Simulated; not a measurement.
A made-up structure of C2H3OSi (charge -1), singlet:

```
atom    x (Å)    y (Å)    z (Å)
  O1  -1.1804  -0.2303  -0.7473
  C2  -0.4059  -0.6267  -0.0073
 Si3   0.1259  -1.8147   0.9187
  C4   0.5854   0.2601   0.3041
  H5  -0.9241   0.7435  -1.0065
  H6   0.3608   1.1744   1.0153
  H7   1.4384   0.4938  -0.4770
```

It is relaxed with PBE-D4/def2-SVPD and then PBE0-D4/def2-TZVPD. Atoms count as bonded within 1.22 times the sum of their covalent radii (H–H: 0.88 Å). The end point is not checked to be a true minimum.

Does its bonding change? (A judgement: the text doesn't fix the answer.)

The calculation gives: No: no bond forms or breaks.

Where it ends: The first stage lowers the energy by 3.17 eV in 8 steps. It ends as C₂H₃OSi ([OH][C]1[CH2][Si]1), total charge -1:
O1  (-1.427, -0.181, -0.948)
C2  (-0.442, -0.574, -0.058)
Si3  (0.314, -1.700, 1.002)
C4  (0.695, 0.226, 0.399)
H5  (-1.198, 0.722, -1.194)
H6  (0.530, 1.068, 1.091)
H7  (1.528, 0.438, -0.291)
(Å)

Labels in which every atom is bracketed show which atoms are joined, not bond orders.

For scale, one of the runs: PBE0-D4/def2-TZVPD relaxation, 184 basis functions, launched by `dft run in.yaml --threads 2 --pin off --events-out ev --progress --plain --max-ram 4352MiB`. Hardware: 2 CPU threads of an Arm Neoverse V2, shared host. Wall time about 26 s.
